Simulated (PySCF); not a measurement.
Molfile (atoms numbered from 1):
```
C9H9F
     RDKit          3D

 19 19  0  0  0  0  0  0  0  0999 V2000
   -1.6966   -2.5663    0.2158 C   0  0  0  0  0  0  0  0  0  0  0  0
   -1.1658   -1.6008   -0.2525 C   0  0  0  0  0  0  0  0  0  0  0  0
   -0.5375   -0.4164   -0.7847 C   0  0  1  0  0  0  0  0  0  0  0  0
   -1.4346    0.8509   -0.8405 C   0  0  0  0  0  0  0  0  0  0  0  0
   -0.4578    1.5315    0.0839 C   0  0  0  0  0  0  0  0  0  0  0  0
   -0.3727    2.7466    0.6017 C   0  0  0  0  0  0  0  0  0  0  0  0
   -1.2906    3.6987    0.3373 F   0  0  0  0  0  0  0  0  0  0  0  0
    0.3676    0.3356    0.1831 C   0  0  0  0  0  0  0  0  0  0  0  0
    1.4589    0.0030    0.8602 C   0  0  0  0  0  0  0  0  0  0  0  0
    2.1106   -1.3357    0.8047 C   0  0  0  0  0  0  0  0  0  0  0  0
   -2.1579   -3.4196    0.6146 H   0  0  0  0  0  0  0  0  0  0  0  0
   -0.0534   -0.6505   -1.7371 H   0  0  0  0  0  0  0  0  0  0  0  0
   -2.4261    0.7123   -0.4115 H   0  0  0  0  0  0  0  0  0  0  0  0
   -1.5325    1.3066   -1.8243 H   0  0  0  0  0  0  0  0  0  0  0  0
    0.4047    3.1005    1.2618 H   0  0  0  0  0  0  0  0  0  0  0  0
    1.9237    0.7355    1.5075 H   0  0  0  0  0  0  0  0  0  0  0  0
    1.5766   -2.0039    0.1345 H   0  0  0  0  0  0  0  0  0  0  0  0
    3.1430   -1.2378    0.4687 H   0  0  0  0  0  0  0  0  0  0  0  0
    2.1306   -1.7809    1.7994 H   0  0  0  0  0  0  0  0  0  0  0  0
  1  2  3  0
  2  3  1  0
  3  4  1  0
  4  5  1  0
  5  6  2  0
  6  7  1  0
  5  8  1  0
  8  9  2  0
  9 10  1  0
  8  3  1  0
  1 11  1  0
  3 12  1  6
  4 13  1  0
  4 14  1  0
  6 15  1  0
  9 16  1  0
 10 17  1  0
 10 18  1  0
 10 19  1  0
M  END
```

[PySCF 2.14: geometry: GFN2-xTB; PBE0/pcSseg-1 with gauge-including orbitals; relativity neglected; no solvent; single conformer; rapidly exchanging positions averaged]

Chemical shifts δ = σref − σ; TMS for 13C (σref 186.93) and 1H (σref 31.72); 19F (σref 170.95) against CFCl3, all at this level.

| atoms | nucleus | count | Hirshfeld charge | δ (ppm) |
| --- | --- | --- | --- | --- |
| H17/H18/H19 | 1H | 3 | 0.05 | 1.97 |
| F7 | 19F | 1 | -0.09 | -140.8 |
| C9 | 13C | 1 | -0.04 | 127.4 |
| C2 | 13C | 1 | -0.04 | 89.8 |
| C10 | 13C | 1 | -0.12 | ? |
| C5 | 13C | 1 | -0.03 | ? |
| H13 | 1H | 1 | 0.05 | 2.86 |
| H15 | 1H | 1 | 0.06 | 7.35 |
| C4 | 13C | 1 | -0.06 | 32.7 |
| C1 | 13C | 1 | -0.12 | 77.9 |
| H12 | 1H | 1 | 0.06 | ? |
| C3 | 13C | 1 | -0.01 | 28.8 |
| H11 | 1H | 1 | 0.09 | 1.75 |
| C8 | 13C | 1 | -0.01 | ? |
| H16 | 1H | 1 | 0.05 | ? |
| C6 | 13C | 1 | 0.03 | 152.7 |
| H14 | 1H | 1 | 0.05 | 3.12 |

**Question.** Complete the table.

**Answer.** 
- C8: 141.3 ppm, fully substituted alkene carbon; an sp2 carbon of a C=C bond
- C5: 126.8 ppm, fully substituted alkene carbon; as expected for a trigonal carbon in a double bond
- C10: 17.4 ppm, allylic methyl carbon; a saturated carbon with 1 carbon neighbour and no heteroatom attached
- H16: 6.00 ppm, hydrogen on an alkene CH; olefinic region
- H12: 3.55 ppm, hydrogen on an allylic sp3 CH

Shifts are as computed. Against solution values, carbons near 30 ppm lie about +3 ppm off and those near 130 ppm about +5 ppm. Of 1211 compounds with measured shifts, 218 miss one by over three times the rms of a fit or turn the order of signals round; such compounds aren't used in these exercises. Unscaled 19F shifts against computed CFCl3 carry errors that often reach 10 to 50 ppm.

Run time: the PBE0/pcSseg-1 NMR shielding run behind this (19 atoms in its input) took 77 s of wall time on one thread of Arm Neoverse N1, with a peak memory of 0.99 GiB. The host was shared, so the time is rough.
